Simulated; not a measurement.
Pb II, 81 electrons, occupied as [Hg] 6p1. Calculated with a radial shooting solver on a logarithmic mesh with Libxc functionals: Dirac Kohn-Sham, RPBE, spin-unpolarised, spherical densities, point nucleus; open shells fill j = l - 1/2 first.

Unscreened Slater integrals over Kohn-Sham orbitals (hartree). Large and small components are both included. Empty in this configuration: 6p3/2.

F0(6p1/2,6p1/2): 0.32267
F0(6p1/2,6s1/2): 0.35439
G1(6p1/2,6s1/2): 0.23064
F0(6p1/2,5d5/2): 0.39847
G3(6p1/2,5d5/2): 0.051248
F0(6p1/2,5d3/2): 0.40036
G1(6p1/2,5d3/2): 0.058394
F0(6p1/2,6p3/2): 0.30170
G2(6p1/2,6p3/2): 0.15620
F0(6s1/2,6s1/2): 0.40007
F0(6s1/2,5d5/2): 0.47437
G2(6s1/2,5d5/2): 0.10526
F0(6s1/2,5d3/2): 0.47766
G2(6s1/2,5d3/2): 0.095815
F0(6s1/2,6p3/2): 0.32593
G1(6s1/2,6p3/2): 0.18425
F0(5d5/2,5d5/2): 0.68404
F2(5d5/2,5d5/2): 0.35551
F4(5d5/2,5d5/2): 0.23651
F0(5d5/2,5d3/2): 0.69629
F2(5d5/2,5d3/2): 0.36183
G2(5d5/2,5d3/2): 0.36121
G4(5d5/2,5d3/2): 0.24053
F0(5d5/2,6p3/2): 0.35704
F2(5d5/2,6p3/2): 0.10331
G1(5d5/2,6p3/2): 0.039944
G3(5d5/2,6p3/2): 0.033177
F0(5d3/2,5d3/2): 0.70931
F2(5d3/2,5d3/2): 0.36926
F0(5d3/2,6p3/2): 0.35839
F2(5d3/2,6p3/2): 0.099397
G1(5d3/2,6p3/2): 0.034770
G3(5d3/2,6p3/2): 0.029831
F0(6p3/2,6p3/2): 0.28504
F2(6p3/2,6p3/2): 0.15225

Cost: the run behind this needed 0.24 s on one thread (processor not recorded).
